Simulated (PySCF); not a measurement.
Compound: C₃H₄B₂Cl₂.
SMILES with atom numbers: `[BH2:1][C@H:2]1[CH:3]=[C:4]1[B:5]([Cl:6])[Cl:7]` (hydrogens: H8, H9 on B1; H10 on C2; H11 on C3)

Torsions of this conformer, `[BH2:1][C@H:2]1[CH:3]=[C:4]1[B:5]([Cl:6])[Cl:7]`: C3–C4–B5–Cl6 -171°.

The closed-shell ground state was solved at several levels (PySCF, density fitting, gas phase, non-relativistic). Isolated species at its PBE0-D3(BJ)/def2-SVP geometry (one conformer only).

```csv
level,basis functions,total energy (Eh),HOMO (eV),LUMO (eV),gap (eV),dipole (D)
LC-wPBE/pcSseg-1,153,-1086.3663,-10.52,-0.54,9.98,2.13
BP86/pcSseg-1,153,-1086.8335,-6.82,-3.64,3.18,2.09
"PBE0/6-311+G(2d,p)",229,-1086.3592,-7.78,-2.69,5.09,2.02
BHandHLYP/pcSseg-1,153,-1086.6432,-8.84,-1.63,7.21,2.21
PBE0/aug-cc-pVDZ,205,-1086.3233,-7.78,-2.68,5.10,2.06
```

(1) Estimate the row for PBE0/cc-pVTZ, a basis of 274 functions; the other rows only guide the guess.

(2) Over all these levels, which gives the widest orbital gap and which the narrowest?

(3) How much does the basis alone move the frontier levels among the 3 PBE0 rows (the withheld one included)?

(4) How far do the dipole and the HOMO energy spread over the levels?

Results:

(1) Total energy -1086.3847 Eh, HOMO -7.76 eV, LUMO -2.62 eV, gap 5.14 eV, dipole 2.02 D.

(2) LC-wPBE/pcSseg-1 (range-separated hybrid) has the widest, 9.98 eV, and BP86/pcSseg-1 (GGA) the narrowest, 3.18 eV. The two share the basis. From the narrowest to the widest the HOMO moves by -3.70 eV and the LUMO by +3.10 eV.

(3) The HOMO by 0.02 eV and the LUMO by 0.07 eV. By rising basis size (HOMO, LUMO in eV): aug-cc-pVDZ -7.78, -2.68; 6-311+G(2d,p) -7.78, -2.69; cc-pVTZ -7.76, -2.62.

(4) The dipole runs from 2.02 to 2.21 D (mean 2.09 D) and the HOMO from -10.52 to -6.82 eV.

Wall times with 11 atoms in the input: BHandHLYP/pcSseg-1 NMR shielding, 13 s; BP86/pcSseg-1 NMR shielding, 20 s; PBE0/aug-cc-pVDZ NMR shielding, 25 s; PBE0/6-311+G(2d,p) NMR shielding, 27 s; LC-wPBE/pcSseg-1 NMR shielding, 28 s; PBE0/cc-pVTZ NMR shielding, 38 s. They ran on one thread of Arm Neoverse V1. This isn't a like-for-like benchmark. The hosts were shared with other jobs.
